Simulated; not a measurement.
`[SnH3][CH2][SnH3]` + `ClBCCl` → `ClB[CH2][SnH3]` + `Cl[CH2][SnH3]`  (redistribution)

Calculated with an electronic-structure code (gas phase, PBE0-D4/def2-TZVP geometries, no zero-point term in ΔE). CCSD(T)/CBS is the MP2 limit (def2-TZVPP, def2-QZVPP) plus CCSD(T) − MP2 in def2-TZVPP, frozen cores. Functionals use def2-TZVPP. def2 core potentials past Kr. For Sn outer-core shells are correlated without core-valence functions, which leaves a few kJ/mol of doubt a bond. One conformer a species, not always the lowest.

Q: Is it downhill or uphill in electronic energy at CCSD(T)/CBS, and by how much? (Estimate.)

A: Computed: Downhill: ΔE = -4.7 kcal/mol.

Q: What do these levels give: B2PLYP, MP2/def2-TZVPP, SCS-MP2/def2-TZVPP, CCSD/def2-TZVPP, CCSD(T)/def2-TZVPP, CCSD/CBS(def2)? (Best estimate.)

A: Computed: B2PLYP -4.8, MP2/def2-TZVPP -4.2, SCS-MP2/def2-TZVPP -4.1, CCSD/def2-TZVPP -4.1, CCSD(T)/def2-TZVPP -4.0, CCSD/CBS(def2) -4.8 kcal/mol.

Largest T1 diagnostic among the species: 0.013.

Wall times of runs on species here (7 to 11 atoms): PBE0-D4/def2-TZVPP single point (4 runs), 2.7 to 9.5 s each; CCSD(T)/def2-TZVPP single point (4 runs), 48 s to 6.6 min each. They ran on 2 to 4 threads of various Arm Neoverse and Intel Xeon processors. The hosts were shared, and the program was a development build.
